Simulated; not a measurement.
`[OH][Al]([OH])[F]` + `O[B-]1(Cl)OC(C(F)(F)F)=CC(C(F)(F)F)=[O+]1` → `[OH][Al-]1([F])[O]C(C(F)(F)F)=CC(C(F)(F)F)=[O+]1` + `OB(O)Cl`  (redistribution)

Program: an electronic-structure code. Geometries: PBE0-D4/def2-TZVP. ΔE: electronic, gas phase. CCSD(T)/CBS is the MP2 limit (def2-TZVPP, def2-QZVPP) plus CCSD(T) − MP2 in def2-TZVPP, frozen cores. DFT in def2-TZVPP. B3LYP here is the variant with VWN-RPA as its local correlation; programs differ in this. HSE06 is defined as in plane-wave codes. One conformer a species, not always the lowest.

`[OH][Al]([OH])[F]`:

```xyz
6

O    -1.512   -0.513    0.164
Al    0.019    0.155   -0.014
O     1.345   -0.875   -0.038
F     0.215    1.784   -0.162
H    -2.309    0.013    0.186
H     2.243   -0.564   -0.136
```

`O[B-]1(Cl)OC(C(F)(F)F)=CC(C(F)(F)F)=[O+]1`:

Z-matrix (Å, degrees):
```
B
Cl 1 1.835
O 1 1.534 2 106.8
O 1 1.534 2 106.8 3 -112.6
O 1 1.375 2 117.6 3 123.7
C 3 1.263 1 122.4 2 -90.5
C 4 1.263 1 122.5 2 90.6
H 5 0.957 1 113.3 2 0.2
C 6 1.529 3 113.8 1 172.6
C 6 1.383 3 124.6 1 -9.9
C 7 1.529 4 113.8 1 -172.6
F 9 1.326 6 110.0 3 -58.1
F 9 1.331 6 111.0 3 -178.3
F 9 1.328 6 109.9 3 61.7
H 10 1.076 6 122.2 3 -179.8
F 11 1.326 7 110.1 4 57.8
F 11 1.331 7 111.0 4 178.0
F 11 1.328 7 109.9 4 -62.0
```

`[OH][Al-]1([F])[O]C(C(F)(F)F)=CC(C(F)(F)F)=[O+]1`:

Cartesian coordinates in Å:
```
O -1.910 -2.194 -1.521
Al -1.179 -1.822 -0.050
F -1.332 -2.766 1.292
O 0.595 -1.481 -0.319
C 1.172 -0.367 -0.217
C 2.673 -0.420 -0.534
F 3.246 0.775 -0.410
F 3.277 -1.263 0.296
F 2.854 -0.844 -1.779
C 0.582 0.837 0.143
C -0.775 0.875 0.436
C -1.433 2.201 0.843
F -0.557 3.203 0.859
F -1.961 2.085 2.056
F -2.400 2.503 -0.015
O -1.573 -0.098 0.407
H -2.454 -2.959 -1.687
H 1.174 1.735 0.199
```

`OB(O)Cl`:

```xyz
6

O    -0.912    0.608   -0.289
B     0.148   -0.204   -0.045
O     1.009    0.059    0.959
Cl    0.440   -1.641   -1.038
H    -1.453    0.320   -1.027
H     0.769    0.857    1.440
```

| level | ΔE (kcal/mol) | difference from CCSD(T)/CBS |
| --- | --- | --- |
| LDA (SPW92) | -31.0 | 3.2 |
| PBE-D4 | -33.1 | 1.1 |
| BLYP-D4 | -34.7 | -0.5 |
| B97M-V | -35.9 | -1.7 |
| PBE0-D4 | -34.6 | -0.4 |
| B3LYP-D4 | -36.1 | -1.9 |
| r2SCAN0-D4 | -36.1 | -1.9 |
| HSE06-D4 | -34.6 | -0.4 |
| BHLYP-D4 | -38.3 | -4.1 |
| CAM-B3LYP-D4 | -36.1 | -1.9 |
| ωB97X-V | -34.7 | -0.5 |
| ωB97M-V | -34.5 | -0.3 |
| B2PLYP | -35.5 | -1.3 |
| PBE-QIDH | -34.4 | -0.2 |
| PBE | -33.7 | 0.5 |
| revPBE | -34.4 | -0.2 |
| BLYP | -36.0 | -1.8 |
| r2SCAN | -35.6 | -1.4 |
| PBE0 | -35.2 | -1.0 |
| B3LYP | -37.1 | -2.9 |
| r2SCANh | -35.9 | -1.7 |
| r2SCAN0 | -36.4 | -2.2 |
| HSE06 | -35.1 | -0.9 |
| BHLYP | -38.8 | -4.6 |
| CAM-B3LYP | -36.6 | -2.4 |
| LC-ωPBE | -34.7 | -0.5 |
| RPA@PBE/def2-TZVPP | -33.9 | 0.3 |
| MP2/def2-SVP | -38.9 | -4.7 |
| CCSD/def2-SVP | -40.9 | -6.7 |
| CCSD(T)/def2-SVP | -40.1 | -5.9 |
| HF/def2-TZVPP | -42.5 | -8.3 |
| MP2/def2-TZVPP | -32.0 | 2.2 |
| CCSD/def2-TZVPP | -35.1 | -0.9 |
| CCSD(T)/def2-TZVPP | -33.8 | 0.4 |
| HF/def2-QZVPP | -43.0 | -8.8 |
| MP2/def2-QZVPP | -32.4 | 1.8 |
| SCS-MP2/def2-QZVPP | -34.2 | 0.0 |
| HF/CBS(def2) | -43.0 | -8.8 |
| MP2/CBS(def2) | -32.4 | 1.8 |
| CCSD/CBS(def2) | -35.5 | -1.3 |
| CCSD(T)/CBS | -34.2 | 0 |

Largest T1 diagnostic among the species: 0.015.

From r2SCAN to r2SCAN0 (25 % exact exchange), in def2-TZVPP and without D4, ΔE moves by −0.8 kcal/mol. At CCSD(T), def2-SVP lies −5.9 kcal/mol from the extrapolated value and def2-TZVPP +0.4 kcal/mol. The D4 term adds +0.9 kcal/mol with B3LYP and +0.6 kcal/mol with PBE0; it sums over pairs of atoms, weighted by their polarisabilities, and B3LYP, whose exchange is more repulsive, gets the larger term.

CCSD(T)/CBS has its own doubt, a few kJ/mol and more with outer-core shells, so smaller differences from it don't rank the levels.

Wall times of runs on species here (6 to 18 atoms): BLYP-D4/def2-TZVPP single point (4 runs), 1.5 to 8 s each on 2 to 11 threads, plus one NVIDIA H100 GPU for 2 of the runs; HSE06-D4/def2-TZVPP single point, 2.6 s on 2 threads; PBE0-D4/def2-TZVPP single point (4 runs), 2.2 to 10 s each on 2 to 11 threads, plus one NVIDIA H100 GPU for 2 of the runs; wB97M-V/def2-TZVPP single point (4 runs), 3.6 to 30 s each on 2 to 11 threads, plus one NVIDIA H100 GPU for 2 of the runs; MP2/def2-QZVPP single point (4 runs), 6 to 43 s each on 2 to 11 threads, plus one NVIDIA H100 GPU for 2 of the runs; PBE0-D4/def2-TZVP vibrational analysis (2 runs), 79 s to 4 min each on 2 threads. The processor was AMD EPYC 7R13 (where recorded). Some hosts were shared, so the times are rough. The program was a development build.
